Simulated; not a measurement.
A set of 12 reactions (hydrogenolysis), with CCSD(T)/CBS values in kJ/mol:

| reaction | ΔE |
| --- | --- |
| `Cc1cc(C)on1` + H₂ → `Cc1ccno1` + CH₄ | -47.7 |
| `C/C=C\CCC` + H₂ → `C/C=C\C` + `CC` | -57.6 |
| `C=CC=CC=N` + H₂ → `C=CC=C` + `C=N` | -11.1 |
| `[I][GaH][I]` + H₂ → `[GaH2][I]` + HI | 120.3 |
| `CNCCN` + H₂ → `CCN` + CH₃NH₂ | -75.6 |
| `C[Si](C)(O)O` + H₂ → `C[SiH](O)O` + CH₄ | -22.3 |
| `BS[CH2][GeH3]` + H₂ → `[CH3][GeH3]` + `BS` | -67.9 |
| `C[SiH2][SiH](O)Cl` + H₂ → `C[SiH2][SiH2]O` + HCl | 97.1 |
| `C[Se]CO` + H₂ → `OC[SeH]` + CH₄ | -60.2 |
| `OBC(F)Cl` + H₂ → `BC(F)Cl` + H₂O | 120.6 |
| `C[SiH2][SiH2]Cl` + H₂ → `[SiH3][SiH2]Cl` + CH₄ | -26.4 |
| `[AlH2][SiH2]Cl` + H₂ → `[AlH2][SiH3]` + HCl | 69.1 |

Isolated molecules relaxed with PBE0-D4/def2-TZVP; ΔE leaves out vibrations. CCSD(T)/CBS adds triple-zeta CCSD(T) − MP2 to the extrapolated MP2 energy (def2 sets, frozen cores). This one scheme is used for every species. Double bonds are as drawn, so ΔE can hold a change between cis and trans. Functionals use def2-TZVPP. B3LYP here is the variant with VWN-RPA as its local correlation; programs differ in this. Elements past krypton have def2 core potentials. For Ga, Ge, I, Se outer-core shells are correlated without core-valence functions, which leaves a few kJ/mol of doubt a bond. Scalar relativity is left out up to krypton. One conformer a species, not always the lowest. Close contacts that the SMILES don't draw, and that count in the energies: Cl···B 2.15 Å in `BC(F)Cl`.

(1) Give the mean, mean absolute and largest difference (level minus CCSD(T)/CBS, kJ/mol) for: PBE-D4, B3LYP-D4, ωB97M-V, PBE, r2SCAN, PBE0, B3LYP, MP2/def2-TZVPP, CCSD/def2-TZVPP, CCSD(T)/def2-TZVPP, HF/def2-QZVPP, SCS-MP2/def2-QZVPP, HF/CBS(def2), MP2/CBS(def2). (Estimate.)

The largest T1 diagnostic in the set is 0.015, for `Cc1ccno1` (customary mark 0.02).

CCSD(T)/CBS is a level of theory with its own doubt, and the functionals carry their triple-zeta basis error, so these figures describe this set and don't rank the functionals.

Answers

(1) The program gave:
| level | mean | mean absolute | largest |
| --- | --- | --- | --- |
| PBE-D4 | 1.6 | 3.5 | 14.9 |
| B3LYP-D4 | -1.0 | 3.0 | 6.2 |
| ωB97M-V | -1.4 | 2.3 | -9.2 |
| PBE | -4.5 | 6.1 | -11.6 |
| r2SCAN | -0.1 | 3.1 | 12.7 |
| PBE0 | -6.5 | 7.0 | -13.1 |
| B3LYP | -10.7 | 11.1 | -20.8 |
| MP2/def2-TZVPP | 4.1 | 4.1 | 8.7 |
| CCSD/def2-TZVPP | -6.9 | 7.3 | -11.9 |
| CCSD(T)/def2-TZVPP | -2.6 | 3.2 | -7.4 |
| HF/def2-QZVPP | -18.9 | 20.2 | -33.7 |
| SCS-MP2/def2-QZVPP | 0.2 | 1.7 | -3.6 |
| HF/CBS(def2) | -18.9 | 20.2 | -33.7 |
| MP2/CBS(def2) | 6.8 | 6.8 | 14.4 |

Wall-clock times of runs on species here (2 to 18 atoms): PBE-D4/def2-TZVPP single point (33 runs), 0.1 to 6.5 s each on 2 to 4 threads, plus one NVIDIA H100 GPU for 2 of the runs; CCSD(T)/def2-QZVPP single point (10 runs), 0.15 s to 4.8 min each on 2 threads, plus one NVIDIA H100 GPU for 2 of the runs; MP2/def2-QZVPP single point (23 runs), 4.9 to 39 s each on 2 to 4 threads, plus one NVIDIA H100 GPU for 2 of the runs; PBE0-D4/def2-TZVP vibrational analysis (29 runs), 0.15 s to 7.8 min each on 2 to 4 threads, plus one NVIDIA H100 GPU for one of the runs. They ran on various AMD EPYC, Arm Neoverse and Intel Xeon processors (where recorded). Some hosts and some GPUs were shared with other jobs. The program was a development build.
